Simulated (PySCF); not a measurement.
**Cm(NH2)3 at several levels of theory**

Computed with PySCF 2.14.0 (density fitting, no spin-orbit coupling) at the geometry relaxed with PBE0:

```xyz
10
Cm(NH2)3 (octet; a saddle point, relaxed within its symmetry)
Cm    0.0000    0.0000    0.0000
N     2.2456    0.0000    0.0000
H     2.8663    0.0000    0.8098
H     2.8663    0.0000   -0.8098
N    -1.1228    1.9448    0.0000
H    -1.4331    2.4823    0.8098
H    -1.4331    2.4823   -0.8098
N    -1.1228   -1.9448    0.0000
H    -1.4332   -2.4823    0.8098
H    -1.4332   -2.4823   -0.8098
```

```json
{"level": "PBE0", "basis": "Cm Stuttgart RSC 1997 with ECP60, N def2-SVP, H def2-SVP", "state": "octet", "HOMO (eV)": "-5.43", "gap (eV)": "3.33", "charge on Cm1 (e)": "0.87", "population of f-type functions on Cm1 (core shells left out)": "7.43", "dipole about the centre of mass (D)": "0.00", "largest force component (eV/Å)": "0.00"}
{"level": "PBE0", "basis": "Cm Stuttgart RSC 1997 with ECP60, N def2-TZVP, H def2-TZVP", "state": "octet", "HOMO (eV)": "-5.51", "gap (eV)": "3.33", "charge on Cm1 (e)": "1.57", "population of f-type functions on Cm1 (core shells left out)": "7.28", "dipole about the centre of mass (D)": "0.00", "largest force component (eV/Å)": "0.37"}
```

HOMO and gap are taken over both spins. Charges are Mulliken's, which hang on the basis. The relaxation used the grid (50, 194), these runs (75, 302) or, all-electron (x2c bases, spin-free X2C Hamiltonian), (99, 590).

Q: A further run in the first row's basis gives HOMO (eV) -8.72, gap (eV) 8.71, charge on Cm1 (e) 1.31, population of f-type functions on Cm1 (core shells left out) 7.33, dipole about the centre of mass (D) 0.00, largest force component (eV/Å) 1.50. Which level was it?
A. B3LYP
B. TPSSh
C. HF

A: C. The others give HOMO -4.62 eV (TPSSh); -5.19 eV (B3LYP).

Open shells may have lower solutions than the one found. No other spin state of this charge was computed.

Timing: 5 timed runs behind this (inputs of 10 atoms) took 12 s to 1.9 min of wall time each (median 37 s), on 4 threads of Arm Neoverse N1. The hosts were shared with other jobs, which can slow a run.
